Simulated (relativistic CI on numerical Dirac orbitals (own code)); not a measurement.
**Electric-dipole transitions in Bh55+**

Computed by Dirac-Coulomb-Breit CI, KLI orbitals optimised for each configuration, model QED (radiative potential, 1s self-energy scaled to tabulated hydrogen-like ionisation energies), unscaled Slater integrals (own radial code, finite nucleus).

CI space (outside the closed core [Ar] 3d10): 4s2 4p6 4d10 4f6, 4s2 4p6 4d9 4f7, 4s2 4p6 4d10 4f5 5s, 4s2 4p5 4d10 4f7, 4s2 4p6 4d10 4f5 5p, 4s2 4p6 4d10 4f4 5s2, 4s 4p6 4d10 4f7, 4p6 4d10 4f8, 4s2 4p6 4d10 4f5 6s, 4s2 4p5 4d10 4f5 5s2, 4s2 4p6 4d10 4f5 7s. Levels of other configurations are missing.

```tsv
λ vac (Å)	Lower	Upper	A (s⁻¹)	log gf	S velocity/length
25.488	4s2 4p6 4d10 4f6 3P_0 [1]	4s2 4p6 4d9 4f7 5P°_1 [367]	1.21e+11	-1.45	0.85
25.817	4s2 4p6 4d10 4f6 3P_0 [1]	4s2 4p6 4d9 4f7 3D°_1 [354]	5.00e+11	-0.82	0.86
26.089	4s2 4p6 4d10 4f6 3P_0 [1]	4s2 4p6 4d9 4f7 3D°_1 [343]	5.92e+12	0.26	0.84
26.354	4s2 4p6 4d10 4f6 3P_0 [1]	4s2 4p6 4d9 4f7 3D°_1 [329]	1.83e+11	-1.24	0.79
26.727	4s2 4p6 4d10 4f6 5D_1 [2]	4s2 4p6 4d9 4f7 5P°_2 [382]	1.67e+11	-1.05	0.83
27.022	4s2 4p6 4d10 4f6 5D_1 [2]	4s2 4p6 4d9 4f7 3D°_2 [365]	5.33e+11	-0.53	0.83
27.113	4s2 4p6 4d10 4f6 5D_1 [2]	4s2 4p6 4d9 4f7 3F°_2 [361]	9.18e+11	-0.30	0.83
27.168	4s2 4p6 4d10 4f6 3H_6 [3]	4s2 4p6 4d9 4f7 3I°_7 [391]	1.85e+11	-0.51	0.90
27.237	4s2 4p6 4d10 4f6 5D_2 [4]	4s2 4p6 4d9 4f7 3D°_3 [388]	7.62e+11	-0.23	0.83
27.301	4s2 4p6 4d10 4f6 5D_2 [4]	4s2 4p6 4d9 4f7 5G°_3 [384]	1.79e+11	-0.85	0.83
27.460	4s2 4p6 4d10 4f6 3F_3 [5]	4s2 4p6 4d9 4f7 3D°_3 [388]	3.11e+11	-0.61	0.79
27.481	4s2 4p6 4d10 4f6 3H_6 [3]	4s2 4p6 4d9 4f7 7G°_7 [371]	8.23e+10	-0.85	0.89
27.524	4s2 4p6 4d10 4f6 3F_3 [5]	4s2 4p6 4d9 4f7 5G°_3 [384]	5.29e+10	-1.38	0.78
27.592	4s2 4p6 4d10 4f6 3H_6 [3]	4s2 4p6 4d9 4f7 3I°_7 [366]	3.27e+11	-0.25	0.89
27.606	4s2 4p6 4d10 4f6 5D_1 [2]	4s2 4p6 4d9 4f7 3F°_2 [346]	1.73e+11	-1.01	0.84
27.610	4s2 4p6 4d10 4f6 5D_2 [4]	4s2 4p6 4d9 4f7 3G°_3 [368]	5.51e+10	-1.36	0.83
27.630	4s2 4p6 4d10 4f6 3G_4 [6]	4s2 4p6 4d9 4f7 3D°_3 [388]	1.02e+11	-1.09	0.75
27.711	4s2 4p6 4d10 4f6 5D_2 [4]	4s2 4p6 4d9 4f7 3F°_2 [361]	9.05e+10	-1.28	0.77
27.809	4s2 4p6 4d10 4f6 3F_3 [5]	4s2 4p6 4d9 4f7 3G°_4 [369]	6.28e+10	-1.18	0.85
27.896	4s2 4p6 4d10 4f6 5D_2 [4]	4s2 4p6 4d9 4f7 3G°_3 [359]	8.50e+10	-1.16	0.83
27.961	4s2 4p6 4d10 4f6 3H_6 [3]	4s2 4p6 4d9 4f7 5I°_7 [355]	4.65e+10	-1.09	0.89
28.059	4s2 4p6 4d10 4f6 3G_4 [6]	4s2 4p6 4d9 4f7 3H°_5 [362]	6.79e+10	-1.05	0.82
28.334	4s2 4p6 4d10 4f6 3H_6 [3]	4s2 4p6 4d9 4f7 3I°_7 [341]	1.72e+10	-1.51	1.02
28.377	4s2 4p6 4d10 4f6 3H_6 [3]	4s2 4p6 4d9 4f7 3I°_7 [337]	2.36e+10	-1.37	0.89
28.465	4s2 4p6 4d10 4f6 3F_3 [5]	4s2 4p6 4d9 4f7 3G°_4 [347]	3.97e+10	-1.36	0.88
28.503	4s2 4p6 4d10 4f6 3H_5 [7]	4s2 4p6 4d9 4f7 3H°_6 [351]	4.63e+10	-1.13	0.86
28.521	4s2 4p6 4d10 4f6 3F_3 [5]	4s2 4p6 4d9 4f7 5F°_4 [345]	6.21e+10	-1.17	0.85
28.606	4s2 4p6 4d10 4f6 3G_4 [6]	4s2 4p6 4d9 4f7 3G°_5 [349]	3.99e+10	-1.27	0.85
28.759	4s2 4p6 4d10 4f6 3H_5 [7]	4s2 4p6 4d9 4f7 3H°_6 [344]	8.60e+10	-0.86	0.87
28.954	4s2 4p6 4d10 4f6 3G_4 [6]	4s2 4p6 4d9 4f7 3G°_5 [333]	3.51e+10	-1.31	0.90
```

Terms are leading LS components. Brackets give the number of a level in order of energy, since labels repeat. The list gives strong lines, with weight on those to low levels, among the lowest 400 of 9909 levels, so that lines to higher ones, which can be the strongest, are missing. Levels whose partners in the same complex of configurations lie outside the list can be far off, and so can their lines. Rates are taken at the computed energies, electric ones in the length gauge. A velocity-to-length ratio far from 1 marks an uncertain rate.

At this charge energies of transitions that change n are usually good to better than 1 %, and those within a shell (Δn = 0) to a few per cent.

LS names give the leading component of a level, which can be under half, so a name can repeat, a term be missing and a line seem to break the LS rules.

Timing: the calculation behind this needed 21 s of wall time on one thread (processor not recorded).
